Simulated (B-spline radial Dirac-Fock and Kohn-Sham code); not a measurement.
## Core-hole lifetimes of Co²⁺

System: Co²⁺, configuration [Ar] 3d7, inside a Watson sphere of charge -2 and radius 2.2 Å (a model of the Madelung potential; inside it an electron's potential energy is raised by 13.1 eV).

Input of the calculation (task.json; shells as n, l, electrons):

```json
{"items": [{
  "Z": 27,
  "q": 2,
  "cfg": [[1, 0, 2], [2, 0, 2], [2, 1, 6], [3, 0, 2], [3, 1, 6], [3, 2, 7]],
  "A": 59,
  "rrms": 3.7875,
  "watson": [-2, 2.2],
  "do": ["binding", "quiet", "decay"],
  "holes": ["K", "L1", "L2", "L3", "M1", "M2", "M3"]
}]}
```

Launch: `python xray_run.py task.json out`

Method: one-electron (LDA, Dirac) transition rates at Dirac-Fock energies. Computed with a radial B-spline solver.

Partial widths are in eV. Coster-Kronig decay leaves a hole in the same principal shell; its rates are the weakest part of the model, often 1.5 to 2.5 times too large and more for N holes. Holes without an open Auger channel, or with an unreliable SCF state, are not listed.

```csv
hole,radiative,Auger,Coster-Kronig,total,fluorescence yield,lifetime (fs)
K,0.486,0.778,0,1.26,0.384,0.521
L1,0.00351,0.344,6.36,6.71,0.000523,0.0981
L2,0.00321,0.474,0,0.477,0.00672,1.38
L3,0.00317,0.486,0,0.489,0.00649,1.35
M1,3.33e-05,0,1.47,1.47,2.26e-05,0.447
M2,5.94e-05,0,2.02,2.02,2.94e-05,0.326
M3,5.62e-05,0,1.94,1.94,2.89e-05,0.339
```
